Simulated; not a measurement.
Reactions of C2H6AlI, SMILES `[AlH2][CH2]CI`.

Calculated with an electronic-structure code (gas phase, PBE0-D4/def2-TZVP geometries, no zero-point term in ΔE). CCSD(T)/CBS is the MP2 limit (def2-TZVPP, def2-QZVPP) plus CCSD(T) − MP2 in def2-TZVPP, frozen cores. This one scheme is used for every species. Double bonds are as drawn, so ΔE can hold a change between cis and trans. Functionals use def2-TZVPP. Elements past krypton have def2 core potentials. For Ge, I outer-core shells are correlated without core-valence functions, which leaves a few kJ/mol of doubt a bond. Scalar relativity is left out up to krypton. Each species was taken in one conformer, which may not be the lowest. Close contacts that the SMILES don't draw, and that count in the energies: Al···S 2.49 Å in `CSC[CH2][AlH2]`.

```json
{"reaction": "`[AlH2][CH2]CI` + `C/C=C/N` → `C/C=C\\[NH][AlH2]` + `CCI`", "ωB97X-V (kJ/mol)": "-114", "ωB97M-V (kJ/mol)": "-113", "PBE-D4 (kJ/mol)": "-108", "PBE0-D4 (kJ/mol)": "-109"}
{"reaction": "`[AlH2][CH2]CI` + `C[SiH2]BN` → `C[SiH2]B[NH][AlH2]` + `CCI`", "ωB97X-V (kJ/mol)": "-81", "ωB97M-V (kJ/mol)": "-80", "PBE-D4 (kJ/mol)": "-71", "PBE0-D4 (kJ/mol)": "-75"}
{"reaction": "`[AlH2][CH2]CI` + CH₃OH → `C[O][AlH2]` + `CCI`", "ωB97X-V (kJ/mol)": "-150", "ωB97M-V (kJ/mol)": "-148", "PBE-D4 (kJ/mol)": "-138", "PBE0-D4 (kJ/mol)": "-140"}
{"reaction": "`[AlH2][CH2]CI` + `CCCS` → `CCC[S][AlH2]` + `CCI`", "ωB97X-V (kJ/mol)": "-125", "ωB97M-V (kJ/mol)": "-124", "PBE-D4 (kJ/mol)": "-123", "PBE0-D4 (kJ/mol)": "-126"}
{"reaction": "`[AlH2][CH2]CI` + `CSC` → `CSC[CH2][AlH2]` + `CI`", "ωB97X-V (kJ/mol)": "-42", "ωB97M-V (kJ/mol)": "-42", "PBE-D4 (kJ/mol)": "-43", "PBE0-D4 (kJ/mol)": "-44"}
{"reaction": "`[AlH2][CH2]CI` + NH₃ → `[NH2][AlH2]` + `CCI`", "ωB97X-V (kJ/mol)": "-110", "ωB97M-V (kJ/mol)": "-109", "PBE-D4 (kJ/mol)": "-101", "PBE0-D4 (kJ/mol)": "-103"}
{"reaction": "`[AlH2][CH2]CI` + GeH₄ → `[AlH2][CH2][CH2][GeH3]` + HI", "ωB97X-V (kJ/mol)": "-15", "ωB97M-V (kJ/mol)": "-15", "PBE-D4 (kJ/mol)": "-9", "PBE0-D4 (kJ/mol)": "-12"}
```

Question: Give the CCSD(T)/CBS values in the same order. (Estimate.)

Answer: The calculation gave: -116, -82, -148, -127, -39, -108, -12 kJ/mol.

Largest T1 diagnostic: 0.012, for `C[SiH2]BN`.

Wall-clock times of runs on species here (2 to 14 atoms): PBE-D4/def2-TZVPP single point (18 runs), 0.4 to 3.9 s each; B97M-V/def2-TZVPP single point (11 runs), 0.9 to 15 s each; wB97M-V/def2-TZVPP single point (18 runs), 1.2 to 18 s each; PBE0-D4/def2-TZVP relaxation (18 runs), 2 to 60 s each; MP2/def2-QZVPP single point (12 runs), 4.7 to 44 s each; CCSD(T)/def2-TZVPP single point (18 runs), 0.8 s to 15 min each. They ran on 2 to 4 threads of various AMD EPYC, Arm Neoverse and Intel Xeon processors (where recorded). Some hosts were shared, and the program was a development build.
